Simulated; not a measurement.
Results of a calculation; reference values are marked as such.
Se V, configuration [Ar] 3d10 4s2. Level of theory: non-relativistic Kohn-Sham, r2SCAN, spin-polarised, spherical densities, point nucleus; meta-GGA in the generalised Kohn-Sham scheme (a radial shooting solver on a logarithmic mesh with Libxc functionals).

Unscreened Slater integrals over Kohn-Sham orbitals (cm^-1). They are taken over the spin-up orbitals.

F0(4s,4s): 122060
F0(4s,3d): 154190
G2(4s,3d): 14086
F0(4s,3p): 154980
G1(4s,3p): 11169
F0(3d,3d): 324710
F2(3d,3d): 154950
F4(3d,3d): 97375
F0(3d,3p): 327960
F2(3d,3p): 157450
G1(3d,3p): 190580
G3(3d,3p): 118040
F0(3p,3p): 334390
F2(3p,3p): 167990

Cost: the calculation behind this took 0.1 s on one thread (processor not recorded).
